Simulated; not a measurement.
Basis sets compared for trans-Ti(THF)2Br4 (C₈H₁₆Br₄O₂Ti). The state is a singlet with charge 0. Geometry PBE-D4/def2-SVP. The program on 2 threads of AMD EPYC 7R13 on a shared host and a share (18 GiB) of an NVIDIA H100 80GB HBM3; times are rough, and most runs start from earlier orbitals.

```
atom   x (Å)   y (Å)   z (Å)
 Br1   2.455  -0.130   0.243
 Br2  -2.457   0.135  -0.250
 Br3  -0.092   1.704   1.801
 Br4   0.089  -1.710  -1.797
  C5   0.576  -1.633   2.639
  C6  -0.163  -2.669   3.474
  C7  -0.765  -3.587   2.401
  C8  -1.208  -2.594   1.336
  C9   1.250   1.525  -2.466
 C10   0.810   2.634  -3.411
 C11   0.127   3.625  -2.459
 C12  -0.624   2.700  -1.512
 O13  -0.226  -1.509   1.418
 O14   0.223   1.507  -1.420
Ti15  -0.002  -0.001  -0.001
 H16   0.643  -0.623   3.088
 H17   1.592  -1.958   2.330
 H18   0.516  -3.196   4.173
 H19  -0.965  -2.188   4.072
 H20   0.007  -4.274   1.996
 H21  -1.611  -4.200   2.769
 H22  -1.185  -2.974   0.296
 H23  -2.205  -2.148   1.535
 H24   1.280   0.510  -2.908
 H25   2.220   1.729  -1.966
 H26   1.667   3.070  -3.961
 H27   0.085   2.246  -4.157
 H28   0.884   4.219  -1.904
 H29  -0.554   4.332  -2.972
 H30  -0.758   3.084  -0.482
 H31  -1.609   2.372  -1.905
```

Single mean-field runs in def2-TZVP are fitted with def2-universal-jkfit.

Binding counts from free atoms (Br doublet, C triplet, O triplet, Ti triplet, H doublet) in the same basis, without a counterpoise term.

| level | functions | energy (Eh) | HOMO (eV) | LUMO (eV) | binding per atom (eV) | wall time |
| --- | --- | --- | --- | --- | --- | --- |
| PBE-D4/def2-SVP | 379 | -11607.2954 | -5.35 | -3.79 | 4.26 | 3.4 s |
| PBE0-D4/def2-SVP | 379 | -11607.7061 | -6.61 | -3.24 | 4.16 | 3.9 s |

**Question.** Estimate the rows for PBE-D4/def2-TZVP (with forces), PBE0-D4/def2-TZVP.

**Answer.** 
```tsv
level	functions	energy (Eh)	HOMO (eV)	LUMO (eV)	binding per atom (eV)	wall time
PBE-D4/def2-TZVP (with forces)	643	-11609.1580	-5.56	-3.91	–	5 s
PBE0-D4/def2-TZVP	643	-11609.5600	-6.76	-3.25	4.10	4.6 s
```
